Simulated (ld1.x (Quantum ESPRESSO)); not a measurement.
# LDA (PZ) RRKJ dataset for gadolinium (Gd), scalar-relativistic all-electron reference.

gadolinium (Gd), norm-conserving RRKJ (Kleinman–Bylander form), made with ld1.x (Quantum ESPRESSO) 7.5 (LDA (PZ), scalar-relativistic). Core [Xe], reference 4f7 5d1 6s2 6p0. Waves: 6s (bound): rc 3.10 bohr; 5d (bound): rc 2.85 bohr; 4f (bound): rc 0.70 bohr; 6p (bound, empty): rc 4.20 bohr. Local part: the p channel. Core correction: a·sin(br)/r model core inside 0.50 bohr. rho0 = 0.001.

All-electron outer shells of the reference configuration (LDA (PZ), scalar-relativistic, ld1.x):

```csv
shell,level (eV),outermost node (bohr),outermost maximum (bohr)
5s,-49.86,0.65,1.20
5p,-27.36,0.70,1.35
4f,-8.90,–,0.56
6s,-4.27,1.60,3.33
5d,-2.69,0.79,1.97
6p,-1.39,1.92,4.55
```

(1) Is a potential produced?

Results:

(1) No. ld1.x (Quantum ESPRESSO) 7.5 stopped with "compute_chi: n is too large": the Bessel-function wave could not be built (negative determinant in compute_phi), and the routine for χ then failed on it.

The run behind this lasted 0.68 s of wall time on one thread (processor not recorded).
